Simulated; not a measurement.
Ionisation ladder of praseodymium, from Pr XLV to Pr LIX. Each ion is in the ground configuration listed by NIST, and IE = E(next ion) - E(this ion), with E = 0 for the bare nucleus. Method: scalar-relativistic Kohn-Sham, PBE, spin-polarised, spherical densities, finite nucleus; open shells are filled with parallel spins first (spin-orbit coupling, left out, can overturn this in heavy ions); Fermi nuclear charge, rms radius 4.8919 fm; computed with a radial shooting solver on a logarithmic mesh with Libxc functionals.

species    configuration  E (hartree)  IE, Delta-SCF (eV)  <r> HOMO (bohr)  IE, NIST (eV)    kind  error (eV)
Pr XLV      [Ne] 3s2 3p3   -7441.8896              3566.0            0.240           3512  theory       +54.0
Pr XLVI     [Ne] 3s2 3p2   -7310.8399              3659.0            0.239           3729  theory       -70.0
Pr XLVII    [Ne] 3s2 3p1   -7176.3731              3750.7            0.237           3832  theory       -81.3
Pr XLVIII       [Ne] 3s2   -7038.5389              4042.5            0.243           4030  theory       +12.5
Pr XLIX         [Ne] 3s1   -6889.9784              4142.4            0.242           4130  theory       +12.4
Pr L                [Ne]   -6737.7475              9541.5           0.0885           9378  theory      +163.5
Pr LI       [He] 2s2 2p5   -6387.1022              9793.2           0.0879           9632  theory      +161.2
Pr LII      [He] 2s2 2p4   -6027.2090             10041.0           0.0873           9913  theory      +128.0
Pr LIII     [He] 2s2 2p3   -5658.2093             10377.6           0.0864          10175  theory      +202.6
Pr LIV      [He] 2s2 2p2   -5276.8382             10638.6           0.0858          10959  theory      -320.4
Pr LV       [He] 2s2 2p1   -4885.8783             10895.3           0.0853          11262  theory      -366.7
Pr LVI          [He] 2s2   -4485.4825             11665.9           0.0978          11641  theory       +24.9
Pr LVII         [He] 2s1   -4056.7699             11918.3           0.0973        11895.9  theory       +22.4
Pr LVIII            [He]   -3618.7798               48698           0.0240        48571.7  theory      +126.2
Pr LIX               1s1   -1829.1651               49774           0.0238        49722.4  theory       +51.7

Reference values: NIST Atomic Spectra Database (exp. = measured, semi-emp. = semi-empirical, theory = theoretical value adopted there). The ionisation energy per charge of the ion left behind rises most, in proportion, at Pr LVIII ([He]), from 209.09 to 839.62 eV. Open shells are spherical and high-spin; term and fine-structure splittings are not resolved. Spin-orbit splitting is averaged out at the scalar-relativistic level.

Time and hardware: 15 timed runs behind this needed 0.03 to 0.1 s of wall time each (median 0.07 s), on one thread (processor not recorded).
